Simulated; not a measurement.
C2H5OSi (`C=C[SiH2][O]`) radical. The species carries charge 0 and has multiplicity 2.

Z-matrix (Å, degrees):
```
Si
C 1 1.850
O 1 1.656 2 114.2
H 1 1.497 2 112.9 3 110.8
H 1 1.488 2 108.2 3 -126.5
C 2 1.331 1 120.8 3 125.0
H 2 1.088 1 120.1 3 -55.1
H 6 1.087 2 122.4 1 179.3
H 6 1.087 2 121.6 1 -0.7
```

Problem. What are the harmonic wavenumbers in cm⁻¹ at PBE0-D4/def2-TZVP (finite differences of forces, unscaled)? (Estimate.)

Solution. The program gave: 94, 194, 278, 483, 520, 664, 720, 807, 875, 900, 1014, 1018, 1043, 1283, 1439, 1666, 2151, 2209, 3130, 3156, 3213.

Problem. Is this a minimum?

Solution. Yes, all 21 modes are real.

Problem. Give the ideal-gas thermochemistry at 298.15 K and 1 bar (rigid rotor, harmonic oscillator; point group C1, symmetry number 1).

Solution. Zero-point energy 160.6 kJ/mol; H(298) − E = 177.8 kJ/mol; entropy 314.9 J/(mol·K), of which translation 162.4, rotation 104.6, vibration 42.1, electronic 5.8; G(298) − E = 83.9 kJ/mol. Modes under 100 cm⁻¹ are hindered rotations or soft bends, so the harmonic entropy is rough.

Problem. And at 400, 500, 600, 800 and 1000 K?

Solution. 
```json
{"T (K)": "400", "H − E (kJ/mol)": "187.6", "S (J/mol/K)": "343.0", "G − E (kJ/mol)": "50.4"}
{"T (K)": "500", "H − E (kJ/mol)": "198.9", "S (J/mol/K)": "368.1", "G − E (kJ/mol)": "14.8"}
{"T (K)": "600", "H − E (kJ/mol)": "211.5", "S (J/mol/K)": "391.1", "G − E (kJ/mol)": "-23.2"}
{"T (K)": "800", "H − E (kJ/mol)": "239.8", "S (J/mol/K)": "431.7", "G − E (kJ/mol)": "-105.5"}
{"T (K)": "1000", "H − E (kJ/mol)": "271.1", "S (J/mol/K)": "466.6", "G − E (kJ/mol)": "-195.4"}
```

Wall-clock times of runs on this molecule (9 atoms): PBE0-D4/def2-TZVP vibrational analysis, 92 s; PBE0-D4/def2-TZVP relaxation, 1.7 min. They ran on 4 threads of Arm Neoverse V1. The hosts were shared, and the program was a development build.
